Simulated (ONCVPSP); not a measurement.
## Scattering properties, ONCV potential for selenium (Se)

```json
{
 "Element": "selenium (Se)",
 "Generator": "ONCVPSP 4.0.1",
 "Type": "optimised norm-conserving Vanderbilt (ONCV)",
 "Functional": "Wu-Cohen",
 "Relativity": "scalar-relativistic",
 "Frozen core": "[Ne]",
 "Valence charge": "24",
 "Reference configuration": "3s2 3p6 3d10 4s2 4p2 (charge +2)",
 "Partial waves": "3s+4s: rc 1.00 bohr, ncon 3, nbas 6, qcut 14.6 1/bohr, 2 projectors; 3p+4p: rc 0.40 bohr, ncon 4, nbas 8, qcut 32.5 1/bohr, 2 projectors; 3d: rc 0.80 bohr, ncon 5, nbas 10, qcut 16.2 1/bohr, 1 projector",
 "Local potential": "polynomial inside 0.30 bohr (lpopt 5, dvloc0 4 Ha)",
 "Core correction": "none"
}
```

The phase is arctan(r·R′/R) of the radial function R(r), unwrapped; energies in Ha, scanned from -10 to 5 Ha. A pole is an energy at which the radial function vanishes at the test radius. The pseudo phase is shifted by a multiple of π to meet the all-electron one at the reference energy, and phase errors are pseudo minus all-electron; the curves can meet again beyond the range given. Levels narrower than the energy grid can be missing from the lists of poles. Where the grid stepped over a known ghost or core level, its pole and its step of π were put in at the level’s energy.

Question: For each channel, where are the poles, and over which energies does the pseudopotential scatter like the atom?

Answer:

| channel | radius (bohr) | reference energy (Ha) | poles, all-electron | poles, pseudo | unbroken range about the reference energy with phases within 0.05 rad | phase error 1 Ha above the reference energy (rad) |
| --- | --- | --- | --- | --- | --- | --- |
| s | 1.02 | -1.39 | -7.83 | -7.83, -4.60 | above -4.6 | +0.000 |
| p | 0.40 | -0.94 | none | none | the whole range | +0.000 |
| d | 0.81 | -2.79 | 0.09 | 0.16 | below 4.6 | +0.001 |

Note: ghosts flagged at negative energy: s at -125.3 eV, p at -1325.9 eV; no localised positive-energy state flagged. A true bound ghost makes a file unfit for plane-wave use.

Phases in the p channel:

| E (Ha) | all-electron | pseudo |
| --- | --- | --- |
| -9.96 | 0.215 | 0.216 |
| -9.16 | 0.145 | 0.145 |
| -8.36 | 0.072 | 0.072 |
| -7.56 | -0.002 | -0.002 |
| -6.76 | -0.078 | -0.078 |
| -5.96 | -0.154 | -0.154 |
| -5.16 | -0.230 | -0.229 |
| -4.36 | -0.304 | -0.303 |
| -3.56 | -0.376 | -0.375 |
| -2.76 | -0.445 | -0.445 |
| -1.96 | -0.511 | -0.511 |
| -1.16 | -0.574 | -0.574 |
| -0.36 | -0.633 | -0.633 |
| 0.44 | -0.688 | -0.688 |
| 1.24 | -0.740 | -0.740 |
| 2.04 | -0.789 | -0.788 |
| 2.84 | -0.834 | -0.834 |
| 3.64 | -0.876 | -0.875 |
| 4.44 | -0.915 | -0.914 |

The ONCVPSP run behind this took 4.7 s of wall time on one thread (processor not recorded).
